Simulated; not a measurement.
**Molecular dynamics of C2H4FNSi**

Input:

```yaml
crystal:
  periodic: [false, false, false]
  atoms:
    - { symbol: C, position_ang: [-1.355786, -0.480583, -0.253717] }
    - { symbol: Si, position_ang: [0.189864, 0.167128, 0.624891] }
    - { symbol: "N", position_ang: [1.943083, -0.551866, 0.035763] }
    - { symbol: C, position_ang: [1.712213, 0.669621, -0.271408] }
    - { symbol: F, position_ang: [2.494172, 1.571198, -0.955514] }
    - { symbol: H, position_ang: [-1.141556, -0.635491, -1.31586] }
    - { symbol: H, position_ang: [-2.181641, 0.234563, -0.162059] }
    - { symbol: H, position_ang: [-1.674, -1.433977, 0.18459] }
    - { symbol: H, position_ang: [0.102252, 0.413106, 2.096113] }
magnetization:
  spin_polarized: true
basis:
  gaussian: { orbitals: "6-31G" }
hamiltonian:
  xc: r2scan
md:
  timestep: 0.5
  n_steps: 80
  ensemble: nve
  temperature: 700.0
  initial_velocities: maxwell_boltzmann
  seed: 411302
```

Run as:

```bash
$ dft run input.yaml --threads 1 --pin off --max-ram 2048MiB --backend cpu --events-out ev --progress --plain --runs-dir out
```

It starts from a relaxed structure.

Output, in part (one step line in 2, the closing report, with atoms numbered from 0):

```
md step     0: t =     0.00 fs  T =   700.0 K  F+E_penalty+E_count = -14214.77738836 eV  E_kin = 0.633374 eV  conserved = -14214.14401437 eV  (31 SCF iters)
md step     2: t =     1.00 fs  T =   673.7 K  F+E_penalty+E_count = -14214.75347173 eV  E_kin = 0.609614 eV  conserved = -14214.14385813 eV  (31 SCF iters)
md step     4: t =     2.00 fs  T =   606.5 K  F+E_penalty+E_count = -14214.69225951 eV  E_kin = 0.548788 eV  conserved = -14214.14347147 eV  (31 SCF iters)
md step     6: t =     3.00 fs  T =   524.1 K  F+E_penalty+E_count = -14214.61733605 eV  E_kin = 0.474210 eV  conserved = -14214.14312561 eV  (30 SCF iters)
md step     8: t =     4.00 fs  T =   449.8 K  F+E_penalty+E_count = -14214.54999753 eV  E_kin = 0.406998 eV  conserved = -14214.14299933 eV  (30 SCF iters)
md step    10: t =     5.00 fs  T =   392.7 K  F+E_penalty+E_count = -14214.49839679 eV  E_kin = 0.355323 eV  conserved = -14214.14307394 eV  (30 SCF iters)
md step    12: t =     6.00 fs  T =   348.8 K  F+E_penalty+E_count = -14214.45875927 eV  E_kin = 0.315601 eV  conserved = -14214.14315779 eV  (31 SCF iters)
md step    14: t =     7.00 fs  T =   313.9 K  F+E_penalty+E_count = -14214.42703527 eV  E_kin = 0.283984 eV  conserved = -14214.14305132 eV  (33 SCF iters)
md step    16: t =     8.00 fs  T =   295.1 K  F+E_penalty+E_count = -14214.40989504 eV  E_kin = 0.267050 eV  conserved = -14214.14284519 eV  (32 SCF iters)
md step    18: t =     9.00 fs  T =   304.6 K  F+E_penalty+E_count = -14214.41855888 eV  E_kin = 0.275650 eV  conserved = -14214.14290889 eV  (32 SCF iters)
md step    20: t =    10.00 fs  T =   337.5 K  F+E_penalty+E_count = -14214.44867587 eV  E_kin = 0.305384 eV  conserved = -14214.14329233 eV  (32 SCF iters)
md step    22: t =    11.00 fs  T =   369.7 K  F+E_penalty+E_count = -14214.47811738 eV  E_kin = 0.334531 eV  conserved = -14214.14358605 eV  (32 SCF iters)
md step    24: t =    12.00 fs  T =   382.1 K  F+E_penalty+E_count = -14214.48929982 eV  E_kin = 0.345735 eV  conserved = -14214.14356477 eV  (32 SCF iters)
md step    26: t =    13.00 fs  T =   375.1 K  F+E_penalty+E_count = -14214.48274523 eV  E_kin = 0.339360 eV  conserved = -14214.14338503 eV  (32 SCF iters)
md step    28: t =    14.00 fs  T =   360.0 K  F+E_penalty+E_count = -14214.46901819 eV  E_kin = 0.325754 eV  conserved = -14214.14326422 eV  (32 SCF iters)
md step    30: t =    15.00 fs  T =   345.2 K  F+E_penalty+E_count = -14214.45562203 eV  E_kin = 0.312344 eV  conserved = -14214.14327831 eV  (32 SCF iters)
md step    32: t =    16.00 fs  T =   330.1 K  F+E_penalty+E_count = -14214.44206570 eV  E_kin = 0.298723 eV  conserved = -14214.14334273 eV  (32 SCF iters)
md step    34: t =    17.00 fs  T =   311.3 K  F+E_penalty+E_count = -14214.42491868 eV  E_kin = 0.281636 eV  conserved = -14214.14328306 eV  (32 SCF iters)
md step    36: t =    18.00 fs  T =   293.0 K  F+E_penalty+E_count = -14214.40815340 eV  E_kin = 0.265131 eV  conserved = -14214.14302255 eV  (31 SCF iters)
md step    38: t =    19.00 fs  T =   291.6 K  F+E_penalty+E_count = -14214.40666959 eV  E_kin = 0.263853 eV  conserved = -14214.14281628 eV  (32 SCF iters)
md step    40: t =    20.00 fs  T =   318.7 K  F+E_penalty+E_count = -14214.43135448 eV  E_kin = 0.288357 eV  conserved = -14214.14299767 eV  (33 SCF iters)
md step    42: t =    21.00 fs  T =   362.4 K  F+E_penalty+E_count = -14214.47133635 eV  E_kin = 0.327934 eV  conserved = -14214.14340195 eV  (32 SCF iters)
md step    44: t =    22.00 fs  T =   397.1 K  F+E_penalty+E_count = -14214.50289327 eV  E_kin = 0.359290 eV  conserved = -14214.14360315 eV  (32 SCF iters)
md step    46: t =    23.00 fs  T =   408.5 K  F+E_penalty+E_count = -14214.51308636 eV  E_kin = 0.369575 eV  conserved = -14214.14351110 eV  (32 SCF iters)
md step    48: t =    24.00 fs  T =   401.1 K  F+E_penalty+E_count = -14214.50628622 eV  E_kin = 0.362964 eV  conserved = -14214.14332203 eV  (31 SCF iters)
md step    50: t =    25.00 fs  T =   387.2 K  F+E_penalty+E_count = -14214.49351875 eV  E_kin = 0.350302 eV  conserved = -14214.14321636 eV  (31 SCF iters)
md step    52: t =    26.00 fs  T =   373.5 K  F+E_penalty+E_count = -14214.48116586 eV  E_kin = 0.337914 eV  conserved = -14214.14325226 eV  (31 SCF iters)
md step    54: t =    27.00 fs  T =   357.8 K  F+E_penalty+E_count = -14214.46709891 eV  E_kin = 0.323737 eV  conserved = -14214.14336211 eV  (32 SCF iters)
md step    56: t =    28.00 fs  T =   333.3 K  F+E_penalty+E_count = -14214.44494229 eV  E_kin = 0.301550 eV  conserved = -14214.14339220 eV  (33 SCF iters)
md step    58: t =    29.00 fs  T =   298.4 K  F+E_penalty+E_count = -14214.41325406 eV  E_kin = 0.270006 eV  conserved = -14214.14324814 eV  (33 SCF iters)
md step    60: t =    30.00 fs  T =   262.5 K  F+E_penalty+E_count = -14214.38059155 eV  E_kin = 0.237539 eV  conserved = -14214.14305300 eV  (33 SCF iters)
md step    62: t =    31.00 fs  T =   237.9 K  F+E_penalty+E_count = -14214.35829300 eV  E_kin = 0.215283 eV  conserved = -14214.14300993 eV  (31 SCF iters)
md step    64: t =    32.00 fs  T =   227.9 K  F+E_penalty+E_count = -14214.34926245 eV  E_kin = 0.206167 eV  conserved = -14214.14309541 eV  (32 SCF iters)
md step    66: t =    33.00 fs  T =   227.4 K  F+E_penalty+E_count = -14214.34892698 eV  E_kin = 0.205786 eV  conserved = -14214.14314058 eV  (31 SCF iters)
md step    68: t =    34.00 fs  T =   233.6 K  F+E_penalty+E_count = -14214.35445027 eV  E_kin = 0.211344 eV  conserved = -14214.14310604 eV  (32 SCF iters)
md step    70: t =    35.00 fs  T =   248.1 K  F+E_penalty+E_count = -14214.36759463 eV  E_kin = 0.224523 eV  conserved = -14214.14307122 eV  (33 SCF iters)
md step    72: t =    36.00 fs  T =   273.3 K  F+E_penalty+E_count = -14214.39037606 eV  E_kin = 0.247266 eV  conserved = -14214.14311031 eV  (33 SCF iters)
md step    74: t =    37.00 fs  T =   306.3 K  F+E_penalty+E_count = -14214.42036904 eV  E_kin = 0.277125 eV  conserved = -14214.14324410 eV  (32 SCF iters)
md step    76: t =    38.00 fs  T =   338.2 K  F+E_penalty+E_count = -14214.44944062 eV  E_kin = 0.306030 eV  conserved = -14214.14341051 eV  (33 SCF iters)
md step    78: t =    39.00 fs  T =   358.6 K  F+E_penalty+E_count = -14214.46793090 eV  E_kin = 0.324472 eV  conserved = -14214.14345933 eV  (32 SCF iters)
md step    80: t =    40.00 fs  T =   364.9 K  F+E_penalty+E_count = -14214.47345986 eV  E_kin = 0.330150 eV  conserved = -14214.14330974 eV  (32 SCF iters)
Total energy: -14214.47346875 eV, -522.3722650604 hartree
Atom 0 at    -1.385835    -0.343609    -0.276475 Å, force     0.969313    -0.784019    -0.966828 eV/Å
Atom 1 at     0.205776     0.124510     0.593722 Å, force     0.538422     0.248643     0.842481 eV/Å
Atom 2 at     2.075149    -0.566009     0.210258 Å, force     0.141221     0.298072    -0.720015 eV/Å
Atom 3 at     1.770670     0.579901    -0.288929 Å, force    -1.378865     0.269069     0.950474 eV/Å
Atom 4 at     2.364949     1.592706    -1.010064 Å, force     0.662731    -0.539866     0.043161 eV/Å
Atom 5 at    -1.309764    -0.070869    -1.337198 Å, force    -0.277978     0.192132     0.158048 eV/Å
Atom 6 at    -2.137964     0.218721     0.244200 Å, force    -0.820886     0.168769     0.093331 eV/Å
Atom 7 at    -1.568315    -1.422919    -0.258145 Å, force    -0.289748     0.032913     0.268979 eV/Å
Atom 8 at    -0.060363     0.268772     2.105696 Å, force     0.455790     0.114287    -0.669632 eV/Å
Dipole moment:    -0.776887     0.043879     0.072231 e Å
```

All steps were run. The conserved energy stayed within 0.13 meV per atom of its start (net change 0.078 meV per atom), so the integration is sound. A run of 0.04 ps of so small a system gives no equilibrium averages. Limits of this set-up: no polarisation functions.

The same pairs are bonded in the first frame and the last. Pairs count as bonded within 1.25 times the sum of covalent radii (0.12 Å more for H–H).

Last frame:

```xyz
9
Properties=species:S:1:pos:R:3
C -1.386 -0.344 -0.277
Si 0.206 0.124 0.594
N 2.075 -0.566 0.210
C 1.771 0.580 -0.289
F 2.365 1.593 -1.010
H -1.310 -0.071 -1.337
H -2.138 0.219 0.244
H -1.568 -1.423 -0.258
H -0.060 0.269 2.106
```

Run time: 18 min on 1 CPU thread of a shared host.
